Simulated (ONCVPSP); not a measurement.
**tellurium (Te): ONCV pseudisation with PBEsol, scalar-relativistic reference atom.**

tellurium (Te), optimised norm-conserving Vanderbilt (ONCV), made with ONCVPSP 4.0.1 (PBEsol, scalar-relativistic). Core [Kr] 4d10, reference 5s2 5p4. Waves: 5s: rc 1.75 bohr, ncon 4, nbas 7, qcut 4.1 1/bohr, 2 projectors, debl 3.1 Ha; 5p: rc 1.80 bohr, ncon 4, nbas 7, qcut 3.9 1/bohr, 1 projector; d scattering state at 0.05 Ha: rc 1.90 bohr, ncon 5, nbas 8, qcut 4.3 1/bohr, 2 projectors, debl 1.4 Ha. Local part: polynomial inside 1.60 bohr (lpopt 5, dvloc0 0 Ha). Core correction: Teter function, fcfact 5.25, rcfact 1.15.

All-electron outer shells of the reference configuration (PBEsol, scalar-relativistic, ld1.x):

| shell | level (eV) | outermost node (bohr) | outermost maximum (bohr) |
| --- | --- | --- | --- |
| 4p | -114.23 | 0.38 | 0.74 |
| 4d | -41.59 | 0.36 | 0.81 |
| 5s | -15.15 | 0.91 | 1.80 |
| 5p | -5.97 | 1.00 | 2.17 |

(1) Does the generator finish with these settings?

## Answers

(1) No. ONCVPSP 4.0.1 stopped with "ERROR pspot: first pseudo wave function has node, program will stop": the optimised pseudo-wave of the first projector has a node, so the radial equation cannot be inverted for a potential. It happened in the s channel.

The ONCVPSP run behind this lasted 0.22 s of wall time on one thread (processor not recorded).
